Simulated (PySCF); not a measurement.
C2H2Cl2, SMILES Cl/C=C\Cl.

Geometry: ωB97X-D3(BJ)/def2-SVP.

Two levels are set side by side: PBE/def2-TZVPD (PySCF) and CAM-B3LYP/def2-TZVPD (PySCF). Same geometry, gas phase. Differences are taken from unrounded values.

| quantity | CAM-B3LYP |
|---|---|
| orbital gap (eV) | 9.22 |
| highest occupied level (eV) | -8.73 |
| lowest empty level (eV) | 0.49 |
| dipole moment (D) | 1.91 |
| mean polarisability (bohr³) | 54.7 |

Q: What does PBE give, and how far is it from CAM-B3LYP? (The exact figures need the calculation; the answer reports its results.)

A: 
| quantity | PBE | PBE minus CAM-B3LYP |
|---|---|---|
| orbital gap (eV) | 4.68 | -4.54 |
| highest occupied level (eV) | -6.27 | 2.45 |
| lowest empty level (eV) | -1.60 | -2.09 |
| dipole moment (D) | 1.74 | -0.17 |
| mean polarisability (bohr³) | 56.6 | 1.9 |

Without exact exchange PBE keeps part of each electron's self-repulsion, which lifts occupied levels and narrows the gap. Loosely held outer electrons make PBE densities more polarisable. Differences between two approximate levels are no errors against the true value.

Rough cost on one machine, each run with all the roots and properties that it gave: CAM-B3LYP against PBE within a factor of 2.
